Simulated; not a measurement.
The gradient vanishes at this geometry of SbHF.

```xyz
3

Sb     0.0460     0.0000    -0.8307
H      1.2878     0.0000     0.3285
F     -1.3339     0.0000     0.5022
```
Charge 0, spin multiplicity 2.

Is this stationary point a minimum or a saddle point for frozen-core MP2/def2-TZVP with def2 ECPs, unrestricted? Give the evidence from the Hessian.

Minimum. Modes (cm⁻¹): 620, 699, 2025. At this point <S²> of the reference = 0.77. Spin–orbit coupling is left out, which matters for heavy atoms.
